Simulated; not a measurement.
Q: These are the eigenvalues of the occupied orbitals of an atom or ion with whole-number occupations (Ry). All-electron calculation, Dirac Kohn-Sham, PBEsol, spin-unpolarised, spherical densities, finite nucleus; Fermi nuclear charge, rms radius of each element as measured or else 0.836 A^(1/3) + 0.57 fm. Program: a radial shooting solver on a logarithmic mesh with Libxc functionals.

1s1/2: -12752.76
2s1/2: -2550.547
2p1/2: -2481.037
2p3/2: -1832.236
3s1/2: -680.5737
3p1/2: -646.9323
3p3/2: -491.4022
3d3/2: -438.5267
3d5/2: -410.7266
4s1/2: -194.5181
4p1/2: -178.2765
4p3/2: -134.6272
4d3/2: -109.2140
4d5/2: -101.8933
4f5/2: -68.45091
4f7/2: -66.33109
5s1/2: -53.07132
5p1/2: -45.97767
5p3/2: -33.85118
5d3/2: -23.49500
5d5/2: -21.74370
6s1/2: -14.06348
6p1/2: -11.63120
5f5/2: -9.77782
5f7/2: -9.44183
6p3/2: -9.21406
6d3/2: -6.26349
6d5/2: -6.01027

Which element is it, and in what charge state? The configuration may be excited. Open shells, if any, are shared by 2j + 1.

A: Z = 108, hassium, charge +7: Hs7+ in [Rn] 5f14 6d1. The list shows which subshells hold electrons but not how many an open one holds; the 1s level, -6376.4 hartree, gives Z - s = 112.9 by -(Z - s)^2/2, which with screening and relativity narrows Z to a few neighbours, and the depths of the outer levels then fix element, charge and occupations together.

Cost: the run behind this took 0.16 s on one thread (processor not recorded).
